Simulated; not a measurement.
Species: Zn+. Configuration: [Ar] 3d10 4s1 (the NIST ground configuration). Calculated with a radial shooting solver on a logarithmic mesh with Libxc functionals: scalar-relativistic Kohn-Sham, exchange-only B88, spin-polarised, spherical densities, point nucleus; open shells are filled with parallel spins first.

Normalised radial functions P(r) = r R(r), r in bohr:

r	3d up	4s down
0.003355	0.0000	0.0330
0.004439	0.0000	0.0419
0.005827	0.0001	0.0523
0.00771	0.0001	0.0647
0.0102	0.0003	0.0783
0.0135	0.0007	0.0920
0.01772	0.0015	0.1034
0.02344	0.0032	0.1095
0.03102	0.0068	0.1050
0.04104	0.0143	0.0837
0.0543	0.0293	0.0401
0.07127	0.0568	-0.0241
0.09431	0.1076	-0.1032
0.1248	0.1933	-0.1700
0.1651	0.3252	-0.1853
0.2167	0.4998	-0.1166
0.2867	0.7094	0.0401
0.3794	0.9039	0.2205
0.502	1.0207	0.3104
0.6589	1.0136	0.2237
0.8718	0.8879	-0.0370
1.153	0.6925	-0.3646
1.526	0.4831	-0.6193
2.003	0.3027	-0.7026
2.651	0.1597	-0.6072
3.507	0.0673	-0.4020
4.64	0.0208	-0.1970
6.091	0.0045	-0.0690
8.059	0.0005	-0.0147
10.66	0.0000	-0.0017

3d up: eigenvalue -18.762 eV, 0 radial nodes, <r> = 0.911 bohr, 90 % of the charge inside 1.61 bohr. 4s down (empty): eigenvalue -12.337 eV, 3 radial nodes at r = 0.0649, 0.269, 0.843 bohr, <r> = 2.42 bohr, 90 % of the charge inside 3.69 bohr.

The run behind this took 0.22 s on one thread (processor not recorded).
